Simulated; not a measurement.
Consider the cleavage of the Si–Si bond: `C[SiH](C)[SiH3]` + HI → `C[SiH](C)I` + SiH₄.

Computed with an electronic-structure code on PBE0-D4/def2-TZVP structures; ΔE is electronic, products minus reactants. CCSD(T)/CBS adds triple-zeta CCSD(T) − MP2 to the extrapolated MP2 energy (def2 sets, frozen cores). This one scheme is used for every species. Functionals use def2-TZVPP. HSE06 is defined as in plane-wave codes. def2 core potentials past Kr. For I outer-core shells are correlated without core-valence functions, which leaves a few kJ/mol of doubt a bond.

`C[SiH](C)[SiH3]`:

Z-matrix (Å, degrees):
```
C
Si 1 1.877
H 1 1.092 2 111.2
H 1 1.093 2 110.6 3 120.0
H 1 1.093 2 110.8 3 -120.2
C 2 1.877 1 110.8 3 -178.6
Si 2 2.344 1 110.1 3 59.2
H 2 1.494 1 109.0 3 -58.7
H 6 1.092 2 111.2 1 178.6
H 6 1.093 2 110.6 1 58.6
H 6 1.093 2 110.9 1 -61.2
H 7 1.490 2 111.3 1 -179.5
H 7 1.491 2 110.5 1 60.8
H 7 1.490 2 111.3 1 -58.9
```

HI:

Cartesian coordinates in Å:
```
I 0.016 0.545 -0.592
H -0.016 -0.545 0.592
```

`C[SiH](C)I`:

Z-matrix (Å, degrees):
```
C
Si 1 1.862
H 1 1.092 2 110.7
H 1 1.094 2 109.9 3 -119.8
H 1 1.091 2 110.9 3 120.3
C 2 1.862 1 112.6 3 58.6
I 2 2.461 1 108.5 3 -61.5
H 2 1.486 1 110.7 3 -177.0
H 6 1.094 2 109.9 1 61.3
H 6 1.092 2 110.7 1 -58.5
H 6 1.091 2 111.0 1 -178.8
```

SiH₄:

Cartesian coordinates in Å:
```
Si 0.000 0.000 0.000
H 0.241 0.167 -1.455
H -0.679 -1.298 0.244
H -0.859 1.108 0.490
H 1.297 0.023 0.722
```

```json
{"level": "PBE-D4", "ΔE (kcal/mol)": "-20.8"}
{"level": "r2SCAN0-D4", "ΔE (kcal/mol)": "-24.2"}
{"level": "PBE-QIDH", "ΔE (kcal/mol)": "-24.7"}
{"level": "r2SCAN0", "ΔE (kcal/mol)": "-24.3"}
{"level": "HSE06", "ΔE (kcal/mol)": "-22.4"}
{"level": "RPA@PBE/def2-TZVPP", "ΔE (kcal/mol)": "-22.2"}
{"level": "CCSD/def2-TZVPP", "ΔE (kcal/mol)": "-23.4"}
{"level": "MP2/def2-QZVPP", "ΔE (kcal/mol)": "-27.9"}
```

Q: What does CCSD(T)/CBS give? (Estimate.)

A: The calculation gave: -25.0 kcal/mol. The listed levels differ from it by 4.2, 0.8, 0.3, 0.7, 2.6, 2.8, 1.6, -2.9 kcal/mol.

Largest T1 diagnostic among the species: 0.011.

From PBE to PBE0 (25 % exact exchange), in def2-TZVPP and without D4, ΔE moves by −1.5 kcal/mol. Leaving LDA and LC-ωPBE aside and taking each functional with its dispersion term where it has one, the values, not all of them listed here, spread over 4.8 kcal/mol, from BHLYP-D4 to revPBE-D4. At CCSD(T), def2-SVP lies +3.0 kcal/mol from the extrapolated value and def2-TZVPP +1.8 kcal/mol.

CCSD(T)/CBS has its own doubt, a few kJ/mol and more with outer-core shells, so smaller differences from it don't rank the levels.

Wall times of runs on species here (2 to 14 atoms): PBE-D4/def2-TZVPP single point (4 runs), 0.4 to 2.8 s each on 2 to 4 threads; PBE0-D4/def2-TZVPP single point (4 runs), 0.35 to 3.5 s each on 2 to 4 threads; CCSD(T)/def2-SVP single point (4 runs), 0.15 to 7 s each on 2 to 4 threads; PBE0-D4/def2-TZVP relaxation (4 runs), 2 to 21 s each on 2 to 4 threads; MP2/def2-QZVPP single point (2 runs), 17 to 24 s each on 4 threads; PBE0-D4/def2-TZVP vibrational analysis (4 runs), 3.6 s to 2.9 min each on 2 to 4 threads. They ran on Arm Neoverse V2 or Intel Xeon Platinum 8581C (where recorded). Some hosts were shared, and the program was a development build.
